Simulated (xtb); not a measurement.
xtb input (GFN2-xTB):

```bash
xtb mol.xyz --gfn 2 --ohess tight --chrg -1 --uhf 0
```
mol.xyz:
```
3

B     -0.40527331    -0.06550376    -0.07261141
H      0.05079003    -0.57905524     0.82033466
H      0.30049622     0.66099148    -0.74847847
```

Output:

```
-----------------------------------------------------------
     |                   =====================                   |
     |                           x T B                           |
     |                   =====================                   |
     |                         S. Grimme                         |
     |          Mulliken Center for Theoretical Chemistry        |
     |                    University of Bonn                     |
      -----------------------------------------------------------

   xtb is free software: you can redistribute it and/or modify it under
   the terms of the GNU Lesser General Public License as published by
   the Free Software Foundation, either version 3 of the License, or
   (at your option) any later version.

   xtb is distributed in the hope that it will be useful,
   but WITHOUT ANY WARRANTY; without even the implied warranty of
   MERCHANTABILITY or FITNESS FOR A PARTICULAR PURPOSE.  See the
   GNU Lesser General Public License for more details.

   Cite this work as:
   * C. Bannwarth, E. Caldeweyher, S. Ehlert, A. Hansen, P. Pracht,
     J. Seibert, S. Spicher, S. Grimme, WIREs Comput. Mol. Sci., 2020, 11,
     e01493. DOI: 10.1002/wcms.1493

   for GFN2-xTB:
   * C. Bannwarth, S. Ehlert and S. Grimme., J. Chem. Theory Comput., 2019,
     15, 1652-1671. DOI: 10.1021/acs.jctc.8b01176
   for GFN1-xTB:
   * S. Grimme, C. Bannwarth, P. Shushkov, J. Chem. Theory Comput., 2017,
     13, 1989-2009. DOI: 10.1021/acs.jctc.7b00118
   for GFN0-xTB:
   * P. Pracht, E. Caldeweyher, S. Ehlert, S. Grimme, ChemRxiv, 2019, preprint.
     DOI: 10.26434/chemrxiv.8326202.v1
   for GFN-FF:
   * S. Spicher and S. Grimme, Angew. Chem. Int. Ed., 2020, 59, 15665-15673.
     DOI: 10.1002/anie.202004239

   for ALPB and GBSA implicit solvation:
   * S. Ehlert, M. Stahn, S. Spicher, S. Grimme, J. Chem. Theory Comput.,
     2021, 17, 4250-4261. DOI: 10.1021/acs.jctc.1c00471

   for ddCOSMO and CPCM-X implicit solvation:
   * M. Stahn, S. Ehlert, S. Grimme, J. Phys. Chem. A,
     2023, XX, XXXX-XXXX. DOI: 10.1021/acs.jpca.3c04382

   for DFT-D4:
   * E. Caldeweyher, C. Bannwarth and S. Grimme, J. Chem. Phys., 2017,
     147, 034112. DOI: 10.1063/1.4993215
   * E. Caldeweyher, S. Ehlert, A. Hansen, H. Neugebauer, S. Spicher,
     C. Bannwarth and S. Grimme, J. Chem. Phys., 2019, 150, 154122.
     DOI: 10.1063/1.5090222
   * E. Caldeweyher, J.-M. Mewes, S. Ehlert and S. Grimme, Phys. Chem. Chem. Phys.
     2020, 22, 8499-8512. DOI: 10.1039/D0CP00502A

   for sTDA-xTB:
   * S. Grimme and C. Bannwarth, J. Chem. Phys., 2016, 145, 054103.
     DOI: 10.1063/1.4959605

   in the mass-spec context:
   * V. Asgeirsson, C. Bauer and S. Grimme, Chem. Sci., 2017, 8, 4879.
[...]
     1   5 B    1.510 --     2 H    0.755     3 H    0.755
     2   1 H    0.755 --     1 B    0.755
     3   1 H    0.755 --     1 B    0.755
 ---------------------------------------------------------------------------

Topologies differ in total number of bonds
Writing topology from bond orders to xtbtopo.mol

molecular dipole:
                 x           y           z       tot (Debye)
 q only:       -0.480      -0.081      -0.128
   full:        0.754       0.088       0.181       1.984
molecular quadrupole (traceless):
                xx          xy          yy          xz          yz          zz
 q only:        1.616      -0.461      -0.122       0.405       2.761      -1.494
  q+dip:       -0.772      -0.796       1.019      -0.472       2.153      -0.246
   full:       -2.055      -1.340       1.957      -1.049       2.998       0.098

           -------------------------------------------------
          |                Geometry Summary                 |
           -------------------------------------------------

      molecular mass/u    :       12.8269095
   center of mass at/Å    :       -0.4460677      -0.0529608      -0.1073090
  moments of inertia/u·Å² :        0.1296712E+01   0.2200771E+01   0.3497483E+01
rotational constants/cm⁻¹ :        0.1300029E+02   0.7659876E+01   0.4819933E+01

           -------------------------------------------------
          |               Frequency Printout                |
Molecule has the following symmetry elements: (C2) 2*(sigma)
It seems to be the C2v point group
           -------------------------------------------------
 projected vibrational frequencies (cm⁻¹)
eigval :       -0.00    -0.00    -0.00    -0.00    -0.00     0.00
eigval :      658.75  1199.48  1258.46
 reduced masses (amu)
   1:  1.10   2:  2.10   3:  4.93   4:  7.79   5:  8.55   6:  8.47   7:  1.98   8:  1.63
   9:  1.92
 IR intensities (km·mol⁻¹)
   1: 14.04   2: 16.98   3: 45.83   4: 70.21   5: 39.56   6: 43.86   7:******   8:136.66
   9:490.78
 Raman intensities (Ä⁴*amu⁻¹)
   1:  0.00   2:  0.00   3:  0.00   4:  0.00   5:  0.00   6:  0.00   7:  0.00   8:  0.00
   9:  0.00
 output can be read by thermo (or use thermo option).
 writing <g98.out> molden fake output.
 recommended (thermochemical) frequency scaling factor: 1.0
           -------------------------------------------------
          |             Thermodynamic Functions             |
           -------------------------------------------------

c2v symmetry found (for desy threshold:  0.10E+00) used in thermo

          ...................................................
          :                      SETUP                      :
          :.................................................:
          :  # frequencies                           3      :
          :  # imaginary freq.                       0      :
          :  linear?                             false      :
          :  only rotor calc.                    false      :
          :  symmetry                              c2v      :
          :  rotational number                       2      :
          :  scaling factor                  1.0000000      :
          :  rotor cutoff                   50.0000000 cm⁻¹ :
          :  imag. cutoff                  -20.0000000 cm⁻¹ :
          :.................................................:

    mode    ω/cm⁻¹     T·S(HO)/kcal·mol⁻¹    T·S(FR)/kcal·mol⁻¹   T·S(vib)
   ------------------------------------------------------------------------
   ------------------------------------------------------------------------

   temp. (K)  partition function   enthalpy   heat capacity  entropy
                                   cal/mol     cal/K/mol   cal/K/mol   J/K/mol
 298.15  VIB   1.05                  100.668      1.285      0.433
         ROT   121.                  888.752      2.981     12.506
         INT   127.                  989.420      4.266     12.939
         TR   0.444E+26             1481.254      4.968     33.581
         TOT                        2470.6741     9.2342    46.5201   194.6402

       T/K    H(0)-H(T)+PV         H(T)/Eh          T*S/Eh         G(T)/Eh
   ------------------------------------------------------------------------
    298.15    0.393727E-02    0.110376E-01    0.221032E-01   -0.110656E-01
   ------------------------------------------------------------------------

         :::::::::::::::::::::::::::::::::::::::::::::::::::::
         ::                  THERMODYNAMIC                  ::
         :::::::::::::::::::::::::::::::::::::::::::::::::::::
         :: total free energy          -2.254488356653 Eh   ::
         ::.................................................::
         :: total energy               -2.243422741389 Eh   ::
         :: zero point energy           0.007100332228 Eh   ::
         :: G(RRHO) w/o ZPVE           -0.018165947492 Eh   ::
         :: G(RRHO) contrib.           -0.011065615264 Eh   ::
         :::::::::::::::::::::::::::::::::::::::::::::::::::::

optimized geometry written to: xtbopt.xyz

           -------------------------------------------------
          | TOTAL ENERGY               -2.243422741389 Eh   |
          | TOTAL ENTHALPY             -2.232385139366 Eh   |
          | TOTAL FREE ENERGY          -2.254488356653 Eh   |
          | GRADIENT NORM               0.000008012893 Eh/α |
          | HOMO-LUMO GAP               1.862405808998 eV   |
           -------------------------------------------------

------------------------------------------------------------------------
Note: The following floating-point exceptions are signalling: IEEE_DENORMAL
normal termination of xtb
------------------------------------------------------------------------
 total:
 SCF:
 ANC optimizer:
 analytical hessian:
```
